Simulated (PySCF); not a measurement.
Precursor series Hf CH3-Br. All species are isolated molecules in the gas phase. One relaxed conformer stands for each flexible species; it need not be the lowest.

The LUMO from two functionals at the same geometries (r2SCAN-D4/def2-SVP), both in PySCF: PBE-D3(BJ)/def2-TZVP and B3LYP-D3(BJ)/def2-TZVP. B3LYP has the VWN-RPA correlation part, as in Gaussian. 

```
species                                      PBE-D3(BJ)/def2-TZVP (eV)  B3LYP-D3(BJ)/def2-TZVP (eV)
-------------------------------------------  -------------------------  ---------------------------
0 of 4 CH3 replaced by Br                                        -1.38                        -0.65
1 of 4 CH3 replaced by Br ([Hf(CH3)3(Br)])                       -2.06                        -1.38
2 of 4 CH3 replaced by Br ([Hf(CH3)2(Br)2])                      -2.47                        -1.81
3 of 4 CH3 replaced by Br ([Hf(CH3)(Br)3])                       -2.83                        -2.22
```

Over these rows, drawn at random from the members with no instability flagged (it was tested for open shells, ions and some series alone), PBE minus B3LYP-D3(BJ): mean -0.67 eV, from -0.73 eV to -0.61 eV.
